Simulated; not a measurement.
Coupled-cluster diagnostics for In(CNMe)Cl3 (C2H3Cl3InN).

Geometry of the singlet (r2SCAN-D4/def2-SVP):

Cartesian coordinates in Å:
```
C 0.0608 0.0068 -0.1920
C -0.6652 0.0116 2.2784
Cl 0.3085 -2.2811 -2.9331
Cl 2.9581 0.6610 -2.2074
Cl -0.8070 1.5688 -3.3018
In 0.7159 -0.0126 -2.4524
N -0.2666 0.0090 0.9239
H -0.5520 1.0246 2.6899
H -0.0353 -0.6887 2.8452
H -1.7173 -0.2993 2.3493
```

In the def2 sets In takes a core potential; there is no spin–orbit coupling. Correlated methods freeze 22 core orbitals; core or outer-core shells of In are correlated, in sets that lack core-valence functions. Another isomer (singlet) lies 0.91 eV lower at PBE0-D4/def2-TZVP; other spin states weren't run for this one.

Estimate the CCSD(T) correlation energy, the shares of MP2 and (T), T1 and the reference's ⟨S²⟩ for: charge 0, singlet, own geometry in def2-SVP; and the rough time on 4 threads of Arm Neoverse V2 on a shared host.


```json
{"state": "charge 0, singlet, own geometry", "basis": "def2-SVP", "correlation (eV)": "-26.572", "MP2 share (%)": "91.0", "(T) share (%)": "2.9", "T1": "0.011", "⟨S²⟩ (pure)": "0.00 (0.00)", "wall time": "23 s"}
```
Customary marks for T1 are 0.02 (closed shells), 0.045 (open shells) and about 0.05 (3d metals). T1 stays under 0.02 throughout.
